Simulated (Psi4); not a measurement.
H$_{4}$F$_{2}$Ga$_{2}$, singlet, at a GFN2-xTB geometry (such geometries of metal compounds can be far from the true shape); PBE/3-21G run with Psi4.

Psi4 was given this input:
```
memory 2 GB

molecule {
0 1
Ga    1.56446201    0.01320108    0.00068489
Ga   -1.56446201   -0.01320108   -0.00068489
F    -0.01047728    1.24119614    0.00902794
H     2.15845771    0.00795785    1.41089961
H     2.15951905    0.02847765   -1.40900930
F     0.01047728   -1.24119614   -0.00902794
H    -2.15951905   -0.02847765    1.40900930
H    -2.15845771   -0.00795785   -1.41089961
}

set {
  basis 3-21g
  puream true
}

energy('pbe')
print_variables()
```

Q: What does Psi4 print? Leave out banner, timings and long lists.

A: 
```
   => Loading Basis Set <=

    Name: 3-21G
    Role: ORBITAL
    Keyword: BASIS

         ---------------------------------------------------------
                                   SCF
               by Justin Turney, Rob Parrish, Andy Simmonett
                          and Daniel G. A. Smith
                              RKS Reference
         ---------------------------------------------------------

  ==> Geometry <==

    Molecular point group: ci
    Full point group: Ci

    Geometry (in Angstrom), charge = 0, multiplicity = 1:

       Center              X                  Y                   Z               Mass
    ------------   -----------------  -----------------  -----------------  -----------------
         GA           1.564462010000     0.013201080000     0.000684890000    68.925573500000
         GA          -1.564462010000    -0.013201080000    -0.000684890000    68.925573500000
         F           -0.010477280000     1.241196140000     0.009027940000    18.998403162730
         H            2.158457710000     0.007957850000     1.410899610000     1.007825032230
         H            2.159519050000     0.028477650000    -1.409009300000     1.007825032230
         F            0.010477280000    -1.241196140000    -0.009027940000    18.998403162730
         H           -2.159519050000    -0.028477650000     1.409009300000     1.007825032230
         H           -2.158457710000    -0.007957850000    -1.410899610000     1.007825032230

  Running in ci symmetry.

  Rotational constants: A =      0.25328  B =      0.04628  C =      0.04064 [cm^-1]
  Rotational constants: A =   7593.00912  B =   1387.53791  C =   1218.49551 [MHz]
  Nuclear repulsion =  548.996307825073700

  Charge       = 0
  Multiplicity = 1
  Electrons    = 84
  Nalpha       = 42
  Nbeta        = 42

  ==> Algorithm <==

  SCF Algorithm Type is DF.
  DIIS enabled.
  MOM disabled.
  Fractional occupation disabled.
  Guess Type is SAD.
  Energy threshold   = 1.00e-06
  Density threshold  = 1.00e-06
  Integral threshold = 1.00e-12

  ==> Primary Basis <==

  Basis Set: 3-21G
    Blend: 3-21G
    Number of shells: 38
    Number of basis functions: 70
    Number of Cartesian functions: 72
    Spherical Harmonics?: true
    Max angular momentum: 2

  ==> DFT Potential <==

   => LibXC <=

    Version 7.1.2
    S. Lehtola, C. Steigemann, M. J. T. Oliveira, and M. A. L. Marques,  SoftwareX 7, 1–5 (2018) (10.1016/j.softx.2017.11.002)

   => Composite Functional: PBE <=

    PBE GGA Exchange-Correlation Functional

    J.P. Perdew et. al., Phys. Rev. Lett., 77(18), 3865-3868, 1996

    Deriv               =              1
    GGA                 =           TRUE
    Meta                =          FALSE

    Exchange Hybrid     =          FALSE
    MP2 Hybrid          =          FALSE

   => Exchange Functionals <=

    1.0000     XC_GGA_X_PBE

   => Correlation Functionals <=

    1.0000     XC_GGA_C_PBE

   => LibXC Density Thresholds  <==

    XC_GGA_C_PBE:  1.00E-12
    XC_GGA_X_PBE:  1.00E-15

   => Molecular Quadrature <=

    Radial Scheme          =       TREUTLER
    Pruning Scheme         =           NONE
    Nuclear Scheme         =       TREUTLER

    Blocking Scheme        =         OCTREE
    BS radius alpha        =              1
    Pruning alpha          =              1
    Radial Points          =             75
    Spherical Points       =            302
    Total Points           =         173380
    Total Blocks           =           1352
    Max Points             =            256
    Max Functions          =             63
    Weights Tolerance      =       1.00E-15

   => Loading Basis Set <=

    Name: (3-21G AUX)
    Role: JKFIT
    Keyword: DF_BASIS_SCF

  ==> Integral Setup <==

  SCF_SUBTYPE=INCORE selected. In-core MEM_DF algorithm will be used.
  Using in-core AOs.

  ==> MemDFJK: Density-Fitted J/K Matrices <==

    J tasked:                   Yes
    K tasked:                    No
    wK tasked:                   No
    Algorithm:                 Core
    Schwarz Cutoff:           1E-12
    Mask sparsity (%):       8.0000
    Fitting Condition:        1E-10

   => Auxiliary Basis Set <=

  Basis Set: (3-21G AUX)
    Blend: DEF2-UNIVERSAL-JKFIT
    Number of shells: 194
    Number of basis functions: 758
    Number of Cartesian functions: 1008
    Spherical Harmonics?: true
    Max angular momentum: 5

  Minimum eigenvalue in the overlap matrix is 4.5956208887E-02.
  Reciprocal condition number of the overlap matrix is 1.2359826476E-02.
    Using symmetric orthogonalization.

  ==> Pre-Iterations <==

  SCF Guess: Superposition of Atomic Densities via on-the-fly atomic UHF (no occupation information).

   -------------------------
    Irrep   Nso     Nmo
   -------------------------
     Ag        35      35
     Au        35      35
   -------------------------
    Total      70      70
   -------------------------

  ==> Iterations <==

                           Total Energy        Delta E     RMS |[F,P]|

   @DF-RKS iter SAD: -4024.09259970417088   -4.02409e+03   0.00000e+00
   @DF-RKS iter   1: -4030.15729380611810   -6.06469e+00   2.22524e-02 DIIS/ADIIS
   @DF-RKS iter   2: -4030.25562613264765   -9.83323e-02   2.76308e-02 DIIS/ADIIS
   @DF-RKS iter   3: -4031.08278638139745   -8.27160e-01   5.48930e-03 DIIS/ADIIS
   @DF-RKS iter   4: -4031.09168740605492   -8.90102e-03   3.72806e-03 DIIS/ADIIS
   @DF-RKS iter   5: -4031.10450572588934   -1.28183e-02   5.19232e-04 DIIS/ADIIS
   @DF-RKS iter   6: -4031.10477288646462   -2.67161e-04   2.01023e-05 DIIS
   @DF-RKS iter   7: -4031.10477336558506   -4.79120e-07   1.41405e-06 DIIS
   @DF-RKS iter   8: -4031.10477337103430   -5.44924e-09   1.38541e-07 DIIS
  Energy and wave function converged.

  ==> Post-Iterations <==

   Electrons on quadrature grid:
      Ntotal   =   84.0000229387 ; deviation = 2.294e-05

    Orbital Energies [Eh]
    ---------------------

    Doubly Occupied:

       1Ag  -368.490618     1Au  -368.490615     2Au   -45.085776
       2Ag   -45.085773     3Ag   -39.835043     3Au   -39.834933
       4Au   -39.834705     4Ag   -39.834673     5Au   -39.833818
       5Ag   -39.833800     6Ag   -24.123829     6Au   -24.123096
       7Au    -5.189433     7Ag    -5.189366     8Ag    -3.496645
       8Au    -3.496581     9Au    -3.494752     9Ag    -3.494587
      10Ag    -3.492578    10Au    -3.492548    11Ag    -1.045893
      11Au    -1.026747    12Au    -0.604880    12Ag    -0.602440
      13Ag    -0.602356    13Au    -0.597899    14Ag    -0.595929
      15Ag    -0.592254    14Au    -0.592126    15Au    -0.591240
      16Ag    -0.587936    16Au    -0.587247    17Au    -0.454305
      17Ag    -0.415914    18Ag    -0.370322    18Au    -0.354806
      19Ag    -0.343696    19Au    -0.314698    20Au    -0.309256
      20Ag    -0.307176    21Ag    -0.283653    21Au    -0.259996

    Virtual:

      22Au    -0.047566    22Ag    -0.008175    23Ag    -0.007757
      23Au     0.025572    24Ag     0.037867    24Au     0.058071
      25Au     0.094932    25Ag     0.109285    26Ag     0.140259
      26Au     0.171287    27Au     0.185406    28Au     0.203770
      27Ag     0.216627    29Au     0.219979    28Ag     0.243970
      29Ag     0.244154    30Ag     1.026903    30Au     1.035460
      31Au     1.058285    31Ag     1.161413    32Ag     1.730791
      33Ag     1.863977    34Ag     1.867518    32Au     1.872242
      33Au     1.873637    34Au     1.994594    35Au     2.967468
      35Ag     3.278913

    Final Occupation by Irrep:
             Ag    Au
    DOCC [    21,   21 ]
    NA   [    21,   21 ]
    NB   [    21,   21 ]

  @DF-RKS Final Energy: -4031.10477337103430

   => Energetics <=

    Nuclear Repulsion Energy =            548.9963078250736999
    One-Electron Energy =               -6725.4491604270733660
    Two-Electron Energy =                2317.0316738995015839
    DFT Exchange-Correlation Energy =    -171.6835946685364434
    Empirical Dispersion Energy =           0.0000000000000000
    VV10 Nonlocal Energy =                  0.0000000000000000
    Total Energy =                      -4031.1047733710342982

Computation Completed

Properties will be evaluated at   0.000000,   0.000000,   0.000000 [a0]

Properties computed using the SCF density matrix

 Multipole Moments:

 ------------------------------------------------------------------------------------
     Multipole            Electronic (a.u.)      Nuclear  (a.u.)        Total (a.u.)
 ------------------------------------------------------------------------------------

 L = 1.  Multiply by 2.5417464519 to convert [e a0] to [Debye]
 Dipole X            :          0.0000000            0.0000000            0.0000000
 Dipole Y            :          0.0000000           -0.0000000           -0.0000000
 Dipole Z            :          0.0000000            0.0000000            0.0000000
 Magnitude           :                                                    0.0000000

 ------------------------------------------------------------------------------------

  Variable Map:
  ----------------------------------------------------------------------------
  "CURRENT ENERGY"              =>   -4031.104773371034
  "CURRENT REFERENCE ENERGY"    =>   -4031.104773371034
  "DD SOLVATION ENERGY"         =>       0.000000000000
  "DFT FUNCTIONAL TOTAL ENERGY" =>   -4031.104773371034
  "DFT TOTAL ENERGY"            =>   -4031.104773371034
  "DFT VV10 ENERGY"             =>       0.000000000000
  "DFT XC ENERGY"               =>    -171.683594668536
  "GRID ELECTRONS ALPHA"        =>      42.000011469336
  "GRID ELECTRONS BETA"         =>      42.000011469336
  "GRID ELECTRONS TOTAL"        =>      84.000022938672
  "NUCLEAR REPULSION ENERGY"    =>     548.996307825074
  "ONE-ELECTRON ENERGY"         =>   -6725.449160427073
  "PCM POLARIZATION ENERGY"     =>       0.000000000000
  "PE ENERGY"                   =>       0.000000000000
  "SCF ITERATION ENERGY"        =>   -4031.104773371034
  "SCF ITERATIONS"              =>       8.000000000000
  "SCF TOTAL ENERGY"            =>   -4031.104773371034
  "TWO-ELECTRON ENERGY"         =>    2317.031673899502
  "XC GRID RADIAL POINTS"       =>      75.000000000000
  "XC GRID SPHERICAL POINTS"    =>     302.000000000000
  "XC GRID TOTAL POINTS"        =>  173380.000000000000

  Array Variable Map:
  ----------------------------------------------------------------------------
  "CURRENT DIPOLE"              =>       0.000000000000 ... 0.000000000000 1 by 3
  "SCF DIPOLE"                  =>       0.000000000000 ... 0.000000000000 1 by 3
  "SCF TOTAL ENERGIES"          =>   -4024.092599704171 ... -4031.104773371034 1 by 9
```
